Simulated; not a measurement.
The zirconium ion Zr4+, configuration [Ar] 3d9.5 4s2 4p6 4f0.5 (fractional occupations, a model configuration).

Method: Dirac Kohn-Sham, BLYP, spin-unpolarised, spherical densities, finite nucleus; open shells are shared between the two j in proportion to 2j + 1; Fermi nuclear charge, rms radius 4.2694 fm; computed with a radial shooting solver on a logarithmic mesh with Libxc functionals.

Energy parts (hartree):
total: -3592.82622
kinetic: 3713.42994
electron-nucleus: -8599.23442
Hartree: 1405.69237
exchange-correlation: -112.71411

Orbitals (lengths in bohr, moments of r in powers of bohr; <r^-3> diverges for s and p1/2; r(max) is where P^2 peaks; r(90%) holds 90 % of the orbital's charge):
orbital,occ.,eigenvalue (hartree),<r^-3>,<1/r>,r(90%),r(max)
1s1/2,2,-657.0672,-,41.26,0.0664,0.02414
2s1/2,2,-92.94689,-,9.342,0.251,0.1371
2p1/2,2,-85.28268,-,9.316,0.227,0.1069
2p3/2,4,-82.12577,2036,8.914,0.233,0.1106
3s1/2,2,-16.92008,-,3.176,0.675,0.4074
3p1/2,2,-14.07010,-,3.074,0.685,0.3949
3p3/2,4,-13.56063,332.5,2.977,0.700,0.4040
3d3/2,3.8,-8.54565,47.46,2.781,0.714,0.3434
3d5/2,5.7,-8.45165,45.46,2.757,0.719,0.3461
4s1/2,2,-3.70552,-,1.168,1.69,1.054
4p1/2,2,-2.89745,-,1.062,1.86,1.124
4p3/2,4,-2.82166,49.70,1.036,1.90,1.147
4d3/2,0,-1.61748,4.645,0.7988,2.49,1.382
4d5/2,0,-1.60846,4.452,0.7937,2.50,1.391
4f5/2,0.214286,-0.70826,0.1330,0.3977,4.60,2.597
4f7/2,0.285714,-0.70813,0.1326,0.3975,4.60,2.598
5s1/2,0,-1.30707,-,0.4982,3.75,2.494

The highest occupied level is 4f7/2 at -19.269 eV. The configuration is held as typed, so some empty levels lie below it. The density falls to 0.001 e/bohr^3 at r = 3.44 bohr. The electron density at the nucleus is 7.479e+04 e/bohr^3.

The run behind this took 0.17 s on one thread (processor not recorded).
